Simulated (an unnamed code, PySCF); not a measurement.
Energy difference R1 → P1 + P2, each structure at its B3LYP-D3(BJ)/def2-TZVP stationary point, reached from a drawn start (curvature not checked).
R1, F3Fe (SMILES [F][Fe]([F])[F]) (charge 0, multiplicity 6):
```
atom    x (Å)    y (Å)    z (Å)
----  -------  -------  -------
Fe     0.0000   0.0000  -0.0001
F      1.7601  -0.0098  -0.0096
F     -0.8715   1.5292  -0.0013
F     -0.8885  -1.5194   0.0111
```
P1, F2Fe (SMILES [F][Fe][F]) (charge 0, multiplicity 5):
```xyz
3

Fe     0.0000     0.0000    -0.0001
F      1.7586    -0.0036     0.0080
F     -1.7587     0.0036    -0.0079
```
P2: F atom, charge 0, multiplicity 2.

```json
[
 {"level": "HF/def2-TZVPP", "reaction energy (kcal/mol)": "56.79", "cost": "-"},
 {"level": "HF/def2-QZVPP", "reaction energy (kcal/mol)": "59.96", "cost": "-"},
 {"level": "revPBE/def2-TZVPP", "reaction energy (kcal/mol)": "84.00", "cost": "×0.8"},
 {"level": "r2SCAN/def2-TZVPP", "reaction energy (kcal/mol)": "89.63", "cost": "×3"},
 {"level": "B97M-V/def2-TZVPP", "reaction energy (kcal/mol)": "82.68", "cost": "×2"},
 {"level": "B3LYP/def2-TZVPP", "reaction energy (kcal/mol)": "77.28", "cost": "×0.9"},
 {"level": "PBE0/def2-TZVPP", "reaction energy (kcal/mol)": "77.19", "cost": "×0.6"},
 {"level": "BHLYP/def2-TZVPP", "reaction energy (kcal/mol)": "66.68", "cost": "×0.6"},
 {"level": "M06-2X/def2-TZVPP", "reaction energy (kcal/mol)": "93.40", "cost": "-"},
 {"level": "CAM-B3LYP/def2-TZVPP", "reaction energy (kcal/mol)": "76.91", "cost": "×0.9"},
 {"level": "wB97M-V/def2-TZVPP", "reaction energy (kcal/mol)": "76.16", "cost": "×3"},
 {"level": "CCSD/def2-SVP", "reaction energy (kcal/mol)": "71.97", "cost": "-"},
 {"level": "CCSD/def2-TZVPP", "reaction energy (kcal/mol)": "75.84", "cost": "-"},
 {"level": "CCSD(T)/def2-TZVPP", "reaction energy (kcal/mol)": "80.11", "cost": "×3"}
]
```

P less R. No zero-point or thermal terms; open shells are unrestricted; no spin–orbit coupling. The spin states of the d-block species are the ones drawn and need not be the lowest.

Frozen-core correlation throughout.

The values were computed with the unnamed code with Gaussian orbitals; PySCF for M06-2X. All values are computed, each at the level named.

Costs are rough ratios of core time to PBE/def2-TZVPP (about 40 s over the structures, on one shared machine); a dash marks a level with no comparable run of its own.
